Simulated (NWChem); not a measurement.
|  | SMILES | formula | geometry optimised at |
|---|---|---|---|
| A | CB(C)C=O | C3H7BO | B3LYP/6-31G* (spherical d) |
| B | B(C)(C=C)O | C3H7BO | B3LYP/6-31G* (spherical d) |
| C | [C@@H]1([SiH3])C=CO1 | C3H6OSi | PBE0/def2-SVP |
| D | C(CBO)=C | C3H7BO | B3LYP/6-31G* (spherical d) |

**Question.** Rank by dipole moment, lowest first, as NWChem gives it at Hartree-Fock/def2-TZVP. Flexible species stand in one conformer each, which need not be the lowest.

**Answer.** B (1.13 D), C (1.42 D), D (1.67 D), A (3.21 D)
